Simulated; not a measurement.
Ts-, 118 electrons, occupied as [Rn] 5f14 6d10 7s2 7p6. Method: scalar-relativistic Kohn-Sham, PBE, spin-polarised, spherical densities, finite nucleus; Fermi nuclear charge, rms radius 6.13 fm (estimated from 0.836 A^(1/3) + 0.57 fm); hard spherical wall at 5 bohr; computed with a radial shooting solver on a logarithmic mesh with Libxc functionals.

Local quantities along the radius. ELF = 1/(1 + alpha^2) is the electron localisation function; alpha = (tau - tau_W)/tau_unif compares the Pauli kinetic energy density with that of the uniform gas (summed over spins); r v_xc is r times the local exchange-correlation potential of spin up (hartree bohr). tau is taken from the large components.

| r (bohr) | ELF | alpha | r v_xc |
|---|---|---|---|
| 0.0009059 | 1.000 | 0.01570 | -0.2241 |
| 0.001218 | 1.000 | 0.02134 | -0.2548 |
| 0.001638 | 0.999 | 0.03046 | -0.2909 |
| 0.002202 | 0.998 | 0.04625 | -0.3315 |
| 0.00296 | 0.994 | 0.07589 | -0.3744 |
| 0.004012 | 0.981 | 0.1393 | -0.4171 |
| 0.005393 | 0.928 | 0.2789 | -0.4527 |
| 0.007251 | 0.738 | 0.5955 | -0.4791 |
| 0.009749 | 0.432 | 1.146 | -0.4983 |
| 0.01311 | 0.337 | 1.403 | -0.5320 |
| 0.01762 | 0.519 | 0.9635 | -0.6453 |
| 0.02369 | 0.731 | 0.6067 | -0.7856 |
| 0.03211 | 0.721 | 0.6215 | -0.8713 |
| 0.04317 | 0.449 | 1.108 | -0.8777 |
| 0.05804 | 0.384 | 1.267 | -0.9445 |
| 0.07804 | 0.656 | 0.7245 | -1.177 |
| 0.1049 | 0.605 | 0.8082 | -1.242 |
| 0.1411 | 0.344 | 1.380 | -1.194 |
| 0.1897 | 0.632 | 0.7633 | -1.471 |
| 0.257 | 0.609 | 0.8011 | -1.480 |
| 0.3456 | 0.299 | 1.530 | -1.266 |
| 0.4646 | 0.631 | 0.7655 | -1.532 |
| 0.6247 | 0.535 | 0.9322 | -1.490 |
| 0.8398 | 0.452 | 1.101 | -1.363 |
| 1.129 | 0.556 | 0.8928 | -1.325 |
| 1.518 | 0.460 | 1.084 | -1.190 |
| 2.057 | 0.502 | 0.9951 | -1.103 |
| 2.766 | 0.695 | 0.6632 | -1.065 |
| 3.719 | 0.640 | 0.7494 | -0.7909 |

On this mesh the ELF has minima near r = 0.013, 0.050, 0.14, 0.35, 0.73, 1.8 bohr, which separate the shells, and maxima near 0.028 (0.76), 0.091 (0.69), 0.22 (0.70), 0.54 (0.63), 1.1 (0.56), 3.2 (0.72).

Self-consistent cycle (total energy in hartree, residual of the potential): 1: -52896.00115, 2e+01; 2: -52895.35273, 1e+01; 3: -52889.07672, 9e-01; 4: -52888.40648, 2e-01; 5: -52888.40780, 2e-02; 6: -52888.41725, 2e-03; 7: -52888.41761, 1e-04; 8: -52888.41773, 5e-05; 9: -52888.41770, 4e-06; 10: -52888.41770, 2e-06; 11: -52888.41770, 2e-07; 12: -52888.41770, 3e-08; 13: -52888.41770, 1e-08.

The calculation behind this took 0.33 s of wall time on one thread (processor not recorded).
